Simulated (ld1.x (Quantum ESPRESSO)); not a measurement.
Scattering properties, TM semilocal potential for platinum

ld1.x (Quantum ESPRESSO) 7.5 input, shortened:

```
&input
   title='Pt', zed=78., rel=1, dft='PZ', iswitch=3,
   config='[Xe] 4f14 5d9 6s0 6p0'
 /
 &inputp
   pseudotype=1, tm=.true., lloc=1,
   nlcc=.true., rcore=1.00
 /
3
5S  1  0   2.00   0.00  1.25  1.25  0.0
5D  3  2   9.00   0.00  2.10  2.10  0.0
5P  2  1   6.00   0.00  1.95  1.95  0.0
 &test
   configts(1)='5s2 5p6 5d9 6s0 6p0'
 /
```

The phase is arctan(r·u′/u) with u = r·R(r), unwrapped; energies in Ry, scanned from -10 to 5 Ry. A pole is an energy at which the radial function vanishes at the test radius. The pseudo phase is shifted by a multiple of π to meet the all-electron one at the reference energy, and phase errors are pseudo minus all-electron; the curves can meet again beyond the range given. Levels narrower than the energy grid can be missing from the lists of poles.

Task: For each channel, where are the poles, and over which energies does the pseudopotential scatter like the atom?

Result:

| channel | radius (bohr) | reference energy (Ry) | poles, all-electron | poles, pseudo | unbroken range about the reference energy with phases within 0.05 rad | phase error 1 Ry above the reference energy (rad) |
| --- | --- | --- | --- | --- | --- | --- |
| s | 2.31 | -8.12 | -8.09, 2.49 | -8.09, 1.95 | below -1.8 | -0.000 |
| p | 2.31 | -4.75 | -4.63, 4.68 | -4.63, 3.57 | below -1.0 | -0.003 |
| d | 2.31 | -1.07 | -0.37 | -0.37 | the whole range | +0.001 |

Phases in the d channel:

```tsv
E (Ry)	all-electron	pseudo
-10.00	1.428	1.429
-9.52	1.425	1.425
-9.04	1.420	1.420
-8.56	1.416	1.416
-8.08	1.411	1.411
-7.60	1.405	1.405
-7.12	1.398	1.399
-6.64	1.391	1.391
-6.16	1.383	1.383
-5.68	1.373	1.373
-5.20	1.362	1.362
-4.72	1.349	1.349
-4.24	1.331	1.332
-3.76	1.309	1.309
-3.28	1.278	1.279
-2.80	1.232	1.232
-2.32	1.147	1.148
-1.84	0.939	0.939
-1.36	-0.062	-0.062
-0.88	-1.304	-1.304
-0.40	-1.563	-1.563
0.08	-1.671	-1.671
0.56	-1.745	-1.744
1.04	-1.814	-1.813
1.52	-1.895	-1.893
2.00	-2.009	-2.007
2.48	-2.207	-2.204
2.96	-2.615	-2.614
3.44	-3.372	-3.377
3.92	-3.989	-3.997
4.40	-4.279	-4.286
4.88	-4.426	-4.432
```

Time and hardware: the calculation behind this needed 2.7 s on one thread (processor not recorded).
